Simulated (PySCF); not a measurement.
CHO$_{2}$, doublet, at a GFN2-xTB geometry; PySCF with PBE0/6-31+G*, IEF-PCM(2-propanol).

Here is a job for PySCF.
```python
from pyscf import gto, scf, dft, solvent

mol = gto.Mole()
mol.atom = '''
    O    -1.073710   -0.429261   -0.004282
    C    -0.046169    0.187518    0.001412
    O     1.150280    0.118270    0.001940
    H    -0.335546    1.362823    0.010264
'''
mol.basis = '6-31+g*'
mol.charge = 0
mol.spin = 1
mol.verbose = 4
mol.build()

mf = dft.UKS(mol)
mf.xc = 'pbe0'
mf = mf.PCM()
mf.with_solvent.method = 'IEF-PCM'
mf.with_solvent.eps = 19.264
mf.kernel()
```

What the program printed (banner, timings and long lists left out):

```
PySCF version 2.14.0

[INPUT] verbose = 4
[INPUT] num. atoms = 4
[INPUT] num. electrons = 23
[INPUT] charge = 0
[INPUT] spin (= nelec alpha-beta = 2S) = 1
[INPUT] symmetry False subgroup None
[INPUT] Mole.unit = angstrom
[INPUT] Symbol           X                Y                Z      unit          X                Y                Z       unit  Magmom
[INPUT]  1 O     -1.073710000000  -0.429261000000  -0.004282000000 AA   -2.029017837207  -0.811185725957  -0.008091807265 Bohr   0.0
[INPUT]  2 C     -0.046169000000   0.187518000000   0.001412000000 AA   -0.087246765445   0.354357663426   0.002668293288 Bohr   0.0
[INPUT]  3 O      1.150280000000   0.118270000000   0.001940000000 AA    2.173714166565   0.223497908752   0.003666068682 Bohr   0.0
[INPUT]  4 H     -0.335546000000   1.362823000000   0.010264000000 AA   -0.634090042193   2.575362226258   0.019396148943 Bohr   0.0

nuclear repulsion = 64.1669103947325
number of shells = 26
number of NR pGTOs = 97
number of NR cGTOs = 56
basis = 6-31+g*
ecp = {}

******** <class 'pyscf.solvent._attach_solvent.PCMUKS'> ********
method = PCMUKS
initial guess = minao
damping factor = 0
level_shift factor = 0
DIIS = <class 'pyscf.scf.diis.CDIIS'>
diis_start_cycle = 1
diis_space = 8
diis_damp = 0
SCF conv_tol = 1e-09
SCF conv_tol_grad = None
SCF max_cycles = 50
direct_scf = True
direct_scf_tol = 1e-13
number electrons alpha = 12  beta = 11
XC library pyscf.dft.libxc version 7.1.2
    S. Lehtola, C. Steigemann, M. J. T. Oliveira, and M. A. L. Marques,  SoftwareX 7, 1–5 (2018)
XC functionals = pbe0
    C. Adamo and V. Barone,  J. Chem. Phys. 110, 6158 (1999)
    M. Ernzerhof and G. E. Scuseria,  J. Chem. Phys. 110, 5029 (1999)
radial grids:
    Treutler-Ahlrichs [JCP 102, 346 (1995); DOI:10.1063/1.469408] (M4) radial grids

becke partition: Becke, JCP 88, 2547 (1988); DOI:10.1063/1.454033
pruning grids: <function nwchem_prune>
grids dens level: 3
symmetrized grids: False
atomic radii adjust function: <function treutler_atomic_radii_adjust>
small_rho_cutoff = 0
******** <class 'pyscf.solvent.pcm.PCM'> (In testing) ********

WARN: PCM is an experimental feature. It is still in testing.
Features and APIs may be changed in the future.

lebedev_order = 29 (302 grids per sphere)
eps = 19.264
frozen = False
Set gradient conv threshold to 3.16228e-05
tot grids = 52096
PCM E_diel = -0.000101345965298961
Solvent Energy = -0.000101345965298961
init E= -189.39952043635

PCM E_diel = -0.0227796618586344
Solvent Energy = -0.0227796618586344
cycle= 1 E= -188.77002471574  delta_E= 0.629  |g|= 0.536  |ddm|= 1.52
PCM E_diel = -0.00113473405807079
Solvent Energy = -0.00113473405807079
cycle= 2 E= -188.613770934149  delta_E= 0.156  |g|= 0.856  |ddm|= 1.02
PCM E_diel = -0.00850249487851224
Solvent Energy = -0.00850249487851224
cycle= 3 E= -188.885871340778  delta_E= -0.272  |g|= 0.0193  |ddm|= 0.628
PCM E_diel = -0.00871265909033497
Solvent Energy = -0.00871265909033497
cycle= 4 E= -188.88616718915  delta_E= -0.000296  |g|= 0.00764  |ddm|= 0.0346
PCM E_diel = -0.00864978639353838
Solvent Energy = -0.00864978639353838
cycle= 5 E= -188.88621219427  delta_E= -4.5e-05  |g|= 0.00358  |ddm|= 0.0115
PCM E_diel = -0.00861861296845377
Solvent Energy = -0.00861861296845377
cycle= 6 E= -188.886221808708  delta_E= -9.61e-06  |g|= 0.00104  |ddm|= 0.00458
PCM E_diel = -0.00861637485378232
Solvent Energy = -0.00861637485378232
cycle= 7 E= -188.886221598473  delta_E= 2.1e-07  |g|= 0.00176  |ddm|= 0.00209
PCM E_diel = -0.00861542978156955
Solvent Energy = -0.00861542978156955
cycle= 8 E= -188.886222883602  delta_E= -1.29e-06  |g|= 0.000185  |ddm|= 0.00132
PCM E_diel = -0.00861346687687194
Solvent Energy = -0.00861346687687194
cycle= 9 E= -188.886222930893  delta_E= -4.73e-08  |g|= 3e-05  |ddm|= 0.000374
PCM E_diel = -0.00861380203193564
Solvent Energy = -0.00861380203193564
cycle= 10 E= -188.886222932021  delta_E= -1.13e-09  |g|= 7.36e-06  |ddm|= 5.34e-05
PCM E_diel = -0.00861389731310758
Solvent Energy = -0.00861389731310758
cycle= 11 E= -188.886222932088  delta_E= -6.73e-11  |g|= 2.04e-06  |ddm|= 1.54e-05
PCM E_diel = -0.00861386567422673
Solvent Energy = -0.00861386567422673
Extra cycle  E= -188.886222932088  delta_E= 5.68e-14  |g|= 2.71e-06  |ddm|= 3.3e-06
converged SCF energy = -188.886222932088  <S^2> = 0.75698334  2S+1 = 2.0069712
```
